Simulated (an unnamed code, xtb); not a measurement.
## Ranking isomers of C2H8AlClO

4 gas-phase structures of C2H8AlClO, from a drawn sample of its isomers (lower ones may exist). Each was relaxed with GFN2-xTB; where two conformers were screened, the lower at r2SCAN-D4/def2-SVP is listed:

A. `C[OH+][Al@@H-]([CH3])[Cl]`, a singlet
B. `[CH3][Al-]([CH3])([OH2+])[Cl]`, a singlet
C. `C[O+](C)[AlH2-][Cl]`, a singlet
D. `CC[OH+][AlH2-][Cl]`, a singlet

Q: Estimate their order in r2SCAN-D4/def2-SVP energy at these geometries, lowest first.

A: Calculated order at r2SCAN-D4/def2-SVP: B (0.0), A (79.9), D (106.0), C (146.2) kJ/mol.

Energies above the lowest of each column, in kJ/mol; the last columns are at PBE0-D4/def2-SVP geometries and were run for some of them only (a dash: not run or not comparable):

```json
{"structure": "B", "GFN2-xTB": "133.9", "HF/STO-3G": "0.0", "r2SCAN-D4/def2-SVP": "0.0", "PBE0-D4/def2-SVP": "0.0", "CCSD(T)/def2-SVP + ΔMP2/def2-TZVPP": "0.0"}
{"structure": "A", "GFN2-xTB": "84.4", "HF/STO-3G": "45.4", "r2SCAN-D4/def2-SVP": "79.9", "PBE0-D4/def2-SVP": "78.3", "CCSD(T)/def2-SVP + ΔMP2/def2-TZVPP": "85.7"}
{"structure": "D", "GFN2-xTB": "0.0", "HF/STO-3G": "87.1", "r2SCAN-D4/def2-SVP": "106.0", "PBE0-D4/def2-SVP": "–", "CCSD(T)/def2-SVP + ΔMP2/def2-TZVPP": "–"}
{"structure": "C", "GFN2-xTB": "19.4", "HF/STO-3G": "96.0", "r2SCAN-D4/def2-SVP": "146.2", "PBE0-D4/def2-SVP": "–", "CCSD(T)/def2-SVP + ΔMP2/def2-TZVPP": "–"}
```

CCSD(T)/def2-SVP + ΔMP2/def2-TZVPP puts B lowest of those it was run on; GFN2-xTB picks D. Some further structures that were screened fall inside this span and aren't listed. Flexible structures stand in one conformer each, not always the lowest. Frequencies (GFN2-xTB) were run for A, B alone. The ΔMP2 step shifts differences by up to 14.4 kJ/mol, which makes them less sure. ΔMP2 is the change of the MP2 energy from the smaller to the larger basis.

Over these structures GFN2-xTB departs from r2SCAN-D4/def2-SVP by 92.8 kJ/mol on average once a common shift is removed. The r2SCAN-D4/def2-SVP energy: about 2.6 s on a shared host (unnamed code, xtb 6.7.1).

Hardware for the timed runs behind this: 2 threads of Arm Neoverse V1. The machines were shared, and the unnamed code was a development build.
